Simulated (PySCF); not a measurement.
**Excitation energy of Rn²⁺ by level of theory**

Rn²⁺ [Xe] 4f14 5d10 6s2 6p4 (3P) → Rn²⁺ [Xe] 4f14 5d10 6s2 6p3 7s1 (5S), as a difference of total energies. Calculation: PySCF 2.14, in aug-cc-pwCVTZ-DK3; scalar relativity by spin-free X2C-1e. The calculations carry no spin-orbit coupling.

| method | excitation energy (cm⁻¹) |
| --- | --- |
| UHF | 98519 |
| M06-2X | 103150 |
| BP86 | 101930 |

Spin-orbit coupling is strong in these open shells (close to jj coupling). The scalar numbers leave it out and a first-order estimate fails, so it can dominate the gap to the real levels.

The promoted electron is Rydberg-like, and one or two diffuse shells describe it only roughly, which tends to raise the upper state.
